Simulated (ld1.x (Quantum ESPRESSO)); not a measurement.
# Plane-wave convergence, RRKJ potential for Sb

```json
{"Element": "Sb", "Generator": "ld1.x (Quantum ESPRESSO) 7.5", "Type": "norm-conserving RRKJ (Kleinman–Bylander form)", "Functional": "PBE", "Relativity": "scalar-relativistic", "Frozen core": "[Ar] 3d10", "Valence charge": "23", "Reference configuration": "4s2 4p6 4d10 5s2 5p3", "Partial waves": "4s (bound): rc 1.20 bohr; 4p (bound): rc 1.35 bohr; 4d (bound): rc 1.25 bohr", "Local potential": "all-electron potential smoothed inside 1.10 bohr (lloc = -1)", "Core correction": "Bessel-smoothed model core inside 1.05 bohr", "rho0": "0.005"}
```

Occupied shells without a wave of their own: 5p, 5s. They enter only through the test configuration that unscreens the potential, and ld1.x also counts them in the model core charge.

The pseudo-atom Hamiltonian at the reference potential is diagonalised in spherical Bessel functions j_l(qr) that vanish at 20 bohr, with q² up to the cutoff. All-electron valence levels (Ry): 4s -10.9391, 5s -0.9430, 4p -7.4812, 5p -0.3548, 4d -2.4628.

**Question.** How do the lowest levels (Ry) of each channel move with the cutoff, and are there ghosts?

**Answer.**

| cutoff (Ry) | s #1 | s #2 | p #1 | p #2 | p #3 | d #1 | f #1 | f #2 | Σ f·Δε (mRy) |
| --- | --- | --- | --- | --- | --- | --- | --- | --- | --- |
| 8 | -9.1348 | -0.6486 | -3.5041 | -0.0855 | 0.0517 | -0.0791 | 0.1093 | 0.2296 | 52781.6 |
| 18 | -9.6603 | -0.8477 | -6.4047 | -0.2453 | 0.0311 | -0.8089 | 0.1093 | 0.2296 | 26151.0 |
| 40 | -10.3619 | -0.8918 | -7.4660 | -0.3605 | 0.0229 | -2.0812 | 0.1093 | 0.2295 | 5223.6 |
| 60 | -10.8109 | -0.9426 | -7.4805 | -0.3678 | 0.0224 | -2.4126 | 0.1093 | 0.2295 | 801.2 |
| 110 | -10.9390 | -0.9598 | -7.4812 | -0.3686 | 0.0223 | -2.4628 | 0.1093 | 0.2295 | 1.7 |
| 180 | -10.9391 | -0.9599 | -7.4812 | -0.3687 | 0.0223 | -2.4628 | 0.1093 | 0.2295 | 0.3 |
| 400 | -10.9392 | -0.9599 | -7.4813 | -0.3687 | 0.0223 | -2.4629 | 0.1093 | 0.2295 | 0.0 |

Result: no extra level below or beside the all-electron valence levels (s, p, d, f tested); 10 mRy is reached at 100 Ry and 1 mRy at 140 Ry.

ld1.x takes every shell without a wave as core, so the model core holds the 5p, 5s electrons as well and exchange and correlation see them twice. This cancels in the reference configuration, but the file is broken for other ones, and its errors say nothing about a proper core correction. Its largest configuration-test error is -3973 meV.

The calculation behind this took 1.7 s (wall time) on one thread (processor not recorded).
